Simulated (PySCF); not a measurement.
Gas-phase reaction: 4 GeH2 + 4 C3H8 + C4H8 (1-butene) ⇌ 4 Ge(CH3)4

Computed with PySCF and rigid-rotor harmonic-oscillator thermochemistry at 1 bar. S°(298 K) at PBE0/def2-TZVP differs from the NASA 1993 table for C4H8 (1-butene) (-15 J/mol/K); whether the harmonic model or the table's entry is off was not settled. † marks an energy on the PBE0/def2-TZVP geometry and frequencies; other levels use their own. MP2 freezes the core. 6-31G* has spherical d functions here. All species are closed-shell singlets. B3LYP is the form with VWN-RPA correlation. Ge: all electrons, no relativistic terms. GeH2: computed as isolated molecules; such fragments, hydroxides, amides, oligomers or adducts are transient or little studied in the gas. MP2 isn't extrapolated to the basis-set limit; its ΔH°(298 K) is -1009.4 kJ in def2-SVP and -1223.3 kJ in def2-TZVPP. The harmonic model lacks anharmonicity and excited electronic states, which grow with temperature; levels with a mode under 35 cm⁻¹ are left out. Internal rotation in C3H8, C4H8 (1-butene), Ge(CH3)4 is treated as a harmonic vibration of one conformer, which makes the entropy rough.

ΔH° and ΔS° at 298 K: B3LYP/def2-TZVP† -880 kJ, -737 J/K; BLYP/def2-TZVP† -813 kJ, -737 J/K; HF/6-31G* -757 kJ, -755 J/K; M06-2X/def2-TZVP† -1074 kJ, -737 J/K; MP2/def2-SVP† -1009 kJ, -737 J/K.

### Question
With the heat capacities included, give log10 K (1 bar) at 600, 800, 1200, 1600, 2500 K from B3LYP/def2-TZVP†, BLYP/def2-TZVP†, HF/6-31G*, M06-2X/def2-TZVP†, MP2/def2-SVP†.

### Answer
```csv
T (K),B3LYP/def2-TZVP†,BLYP/def2-TZVP†,HF/6-31G*,M06-2X/def2-TZVP†,MP2/def2-SVP†
600,39.2,33.4,27.5,56.1,50.5
800,20.9,16.6,11.9,33.6,29.4
1200,3.2,0.3,-3.1,11.7,8.9
1600,-5.3,-7.5,-10.3,1.0,-1.1
2500,-14.0,-15.4,-17.6,-9.9,-11.3
```
